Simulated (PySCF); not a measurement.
How do the members of this family differ from one of them?

PySCF, PBE0/def2-SVPD, density fitting, gas phase; each molecule at its own PBE0-D3(BJ)/def2-SVP geometry, one conformer. Singlet excitations by full TDDFT with frozen cores, triplets by Tamm–Dancoff TDDFT and ionisation energies by ΔSCF, from the lowest of the holes tried. 

Torsions of the conformers computed, which needn't be the lowest (atom-mapped SMILES):
- `[CH3:1][SiH2:2][CH:3]([SiH3:4])[SiH3:5]`: C1–Si2–C3–Si4 -65°
- `[SiH3:1][S:2][SiH2:3][CH:4]([SiH3:5])[SiH3:6]`: Si1–S2–Si3–C4 -146°, S2–Si3–C4–Si5 169°
- `[SiH3:1][CH:2]([SiH3:3])[SiH2:4][O:5][GeH3:6]`: Si1–C2–Si4–O5 77°, C2–Si4–O5–Ge6 -8°
- `[CH3:1][S:2][SiH2:3][CH:4]([SiH3:5])[SiH3:6]`: C1–S2–Si3–C4 174°, S2–Si3–C4–Si5 -172°
- `[NH2:1][CH2:2][SiH2:3][CH:4]([SiH3:5])[SiH3:6]`: N1–C2–Si3–C4 -57°, C2–Si3–C4–Si5 -68°, H–N1–C2–Si3 -48°, H–N1–C2–Si3 73°
- `[CH3:1][C:2](=[O:3])[SiH2:4][CH:5]([SiH3:6])[SiH3:7]`: C1–C2–Si4–C5 -163°, C2–Si4–C5–Si6 -50°
- `[O:1]=[CH:2][NH:3][SiH2:4][CH:5]([SiH3:6])[SiH3:7]`: O1–C2–N3–Si4 -1°, C2–N3–Si4–C5 -62°, N3–Si4–C5–Si6 -170°
- `[CH3:1][N:2]([CH3:3])[C:4](=[O:5])[SiH2:6][CH:7]([SiH3:8])[SiH3:9]`: C1–N2–C4–O5 -179°, N2–C4–Si6–C7 174°, C4–Si6–C7–Si8 53°
- `[F:1][C:2]([F:3])([F:4])[SiH2:5][CH:6]([SiH3:7])[SiH3:8]`: F1–C2–Si5–C6 -64°, C2–Si5–C6–Si7 51°

The conformers of `[SiH3]C([SiH3])[SiH2]N1CCCC1` aren't listed.

Reference: `C[SiH2]C([SiH3])[SiH3]`, with HOMO energy -8.52 eV, LUMO energy 0.12 eV, lowest singlet excitation 7.46 eV, lowest triplet excitation 7.15 eV, mean polarisability 108.1 au and vertical ionisation energy 10.18 eV.

Changes against it:

```
                       molecule  Δ HOMO energy (eV)  Δ LUMO energy (eV)  Δ lowest singlet excitation (eV)  Δ lowest triplet excitation (eV)  Δ mean polarisability (au)  Δ vertical ionisation energy (eV)
        NC[SiH2]C([SiH3])[SiH3]               +1.93               -0.15                             -1.99                             -1.94                        +8.2                              -1.58
   [SiH3]C([SiH3])[SiH2]N1CCCC1               +2.31               +0.08                             -2.05                             -1.86                       +39.0                              -2.36
    CC(=O)[SiH2]C([SiH3])[SiH3]               +1.43               -1.54                             -3.90                             -4.28                       +13.8                              -1.25
      O=CN[SiH2]C([SiH3])[SiH3]               +0.56               -0.41                             -1.94                             -2.16                        +7.8                              -0.27
CN(C)C(=O)[SiH2]C([SiH3])[SiH3]               +1.31               -0.49                             -2.53                             -2.86                       +37.7                              -1.31
  FC(F)(F)[SiH2]C([SiH3])[SiH3]               -0.43               -0.38                             +0.07                             -0.01                        +0.2                              +0.42
```

Rows whose labels were lost:

| row | Δ HOMO energy (eV) | Δ LUMO energy (eV) | Δ lowest singlet excitation (eV) | Δ lowest triplet excitation (eV) | Δ mean polarisability (au) | Δ vertical ionisation energy (eV) |
| --- | --- | --- | --- | --- | --- | --- |
| P | +0.27 | -0.45 | -0.84 | -0.85 | +17.7 | -0.34 |
| Q | +1.07 | -0.46 | -1.61 | -1.69 | +36.7 | -0.94 |
| R | +1.57 | -0.41 | -2.13 | -2.15 | +21.8 | -1.30 |

Q: Which row belongs to which of `[SiH3]S[SiH2]C([SiH3])[SiH3]`, `[SiH3]C([SiH3])[SiH2][O][GeH3]` and `CS[SiH2]C([SiH3])[SiH3]`?

A: P = `[SiH3]C([SiH3])[SiH2][O][GeH3]`, Q = `[SiH3]S[SiH2]C([SiH3])[SiH3]` and R = `CS[SiH2]C([SiH3])[SiH3]`. P and Q are told apart most clearly by the mean polarisability (+17.7 against +36.7 au); P and R are told apart most clearly by the HOMO energy (+0.27 against +1.57 eV); Q and R are told apart most clearly by the mean polarisability (+36.7 against +21.8 au).

Q: Fit a straight line for the change of the lowest singlet excitation against that of the lowest triplet excitation over the labelled rows, and test it on P, Q and R.

A: Over the 6 labelled rows the slope is 0.906 eV/eV, the intercept -0.08 eV, r = 0.99 and the standard error 0.2 eV. P: predicted -0.85, computed -0.84 eV; Q: predicted -1.61, computed -1.61 eV; R: predicted -2.02, computed -2.13 eV. The mean miss is 0.038 eV, against 0.58 eV for guessing the labelled rows' mean: the line carries over to these rows.

Timing: 10 timed runs behind this (TDDFT PBE0/def2-SVPD; inputs of 17 to 26 atoms) needed 97 s to 13 min of wall time each (median 4 min), on one thread of various Arm Neoverse processors. The hosts were shared with other jobs, which can slow a run.
